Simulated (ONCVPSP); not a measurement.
**Plane-wave convergence, ONCV potential for cobalt (Co)**

| Quantity | Value |
| --- | --- |
| Element | Co (Z = 27) |
| Generator | ONCVPSP 4.0.1 |
| Type | optimised norm-conserving Vanderbilt (ONCV) |
| Functional | PBE |
| Relativity | scalar-relativistic |
| Frozen core | [Ne] |
| Valence charge | 17 |
| Reference configuration | 3s2 3p6 3d7 4s1 4p1 |
| Partial waves | 3s+4s: rc 1.15 bohr, ncon 4, nbas 8, qcut 12.1 1/bohr, 2 projectors; 3p+4p: rc 1.65 bohr, ncon 4, nbas 9, qcut 7.8 1/bohr, 2 projectors; 3d: rc 1.25 bohr, ncon 4, nbas 9, qcut 12.3 1/bohr, 2 projectors, debl 1.1 Ha |
| Local potential | polynomial inside 0.75 bohr (lpopt 5, dvloc0 6 Ha) |
| Core correction | none |

Q: For each optimised wave give the share of its norm inside rc, the residual kinetic energy above qcut (Ha) and the cutoffs (Ha) for errors of 10, 1, 0.1 and 0.01 mHa per electron.

A:

```
         wave  norm inside rc  residual KE  10 mHa  1 mHa  0.1 mHa  0.01 mHa
           3s           0.896      1.9e-07    36.9   47.7     56.3      63.0
           4s           0.033      9.3e-08    24.6   39.8     50.8      59.9
           3p           0.979      2.2e-05    20.7   24.9     28.0      46.8
           4p           0.035      5.7e-06    14.4   20.8     25.6      29.7
           3d           0.714      6.3e-06    51.0   60.4     67.5      74.8
d projector 2           0.099      4.1e-06    46.2   57.5     66.2      73.2
```

The occupied waves need 60 Ha and 68 Ha for 1 and 0.1 mHa. 1 of 4 tests not solved or not reliable.

The ONCVPSP run behind this took 4 s on one thread (processor not recorded).
